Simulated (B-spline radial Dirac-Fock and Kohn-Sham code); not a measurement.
Model: Dirac-Fock ΔSCF + Breit + QED. Program: an atomic code on a B-spline grid. Free neutral atoms.

Question: Order these X-ray lines by photon energy, lowest first.
A. Rb Kβ3
B. Fr Lα1
C. Ta Lβ7
D. Eu Lβ6
E. Pr Lβ2
F. Gd Lγ3

Answer: E (5849.0 eV), D (6604.8 eV), F (8101.4 eV), C (9804.3 eV), B (12028.6 eV), A (14948.1 eV).

Values without a named source are computed, but for edge energies of neutral atoms, which are taken from tables.
